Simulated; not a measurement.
CH$_{8}$AlNO, singlet: at the end structure of a reaction step.

Input (in.yaml):

```yaml
crystal:
  periodic: [false, false, false]
  atoms:
    - {symbol: Al, position_ang: [-1.207362, -0.548364, 0.196771]}
    - {symbol: O, position_ang: [0.092382, -1.504816, 1.400061]}
    - {symbol: H, position_ang: [-1.442788, -1.527627, -1.031031]}
    - {symbol: H, position_ang: [-2.354390, -0.162661, 1.239339]}
    - {symbol: H, position_ang: [0.665348, -0.705651, 1.265898]}
    - {symbol: N, position_ang: [0.111524, 0.715324, -0.010092]}
    - {symbol: C, position_ang: [0.906982, 0.898526, -1.212386]}
    - {symbol: H, position_ang: [-0.146593, -1.564070, 2.331071]}
    - {symbol: H, position_ang: [-0.014899, 1.596493, 0.469724]}
    - {symbol: H, position_ang: [0.474938, 1.625217, -1.912308]}
    - {symbol: H, position_ang: [0.986225, -0.050080, -1.749998]}
    - {symbol: H, position_ang: [1.928533, 1.227809, -0.987151]}
basis:
  gaussian: {orbitals: 6-31G}
hamiltonian: {xc: {name: B3LYP}, dispersion: d4}
```

Run by:

```bash
dft run in.yaml --threads 4 --pin off --events-out ev --progress --plain --max-ram 9574MiB
```

Output of the program:

```
Functional definition: B3LYP
  name "B3LYP"
  cite "Stephens, Devlin, Chabalowski & Frisch, J. Phys. Chem. 98, 11623 (1994) doi:10.1021/j100096a001"
  cite "Becke, Phys. Rev. A 38, 3098 (1988) doi:10.1103/PhysRevA.38.3098"
  cite "Lee, Yang & Parr, Phys. Rev. B 37, 785 (1988) doi:10.1103/PhysRevB.37.785"
  cite "Vosko, Wilk & Nusair, Can. J. Phys. 58, 1200 (1980) doi:10.1139/p80-159"
  parameter a0 = 0.2
  parameter ax = 0.72
  parameter ac = 0.81
  exchange = (1 - a0 - ax)*slater_x + ax*b88_x + a0*exact_x
  correlation = (1 - ac)*vwn_rpa_c + ac*lyp_c
728 factors; integrals over basis functions are off by at most 2.7e-4 eV
mean field evaluation 1: about -11291.0409 eV, gradient 6.8e1 eV
mean field evaluation 2: about -11271.9727 eV, gradient 1.1e2 eV
mean field evaluation 4: about -11300.3067 eV, gradient 8.0e0 eV
mean field evaluation 8: about -11300.5828 eV, gradient 3.6e-1 eV
mean field evaluation 16: about -11300.5831 eV, gradient 1.9e-5 eV
mean field -11300.58313839 eV, -415.2887705254 hartree, gradient 1.9e-5 eV, S^2 0.000000; 0 other end points of the search recorded, 0 dependent functions left out
reference -11300.58339580 eV, -415.2887799850 hartree; 21, 21 occupied and 35, 35 virtual orbitals, 728 factors
Total energy: -11300.89731601 eV, -415.3003163400 hartree
```

The run took about 2.6 s on 4 CPU threads of an Intel Xeon (shared host).
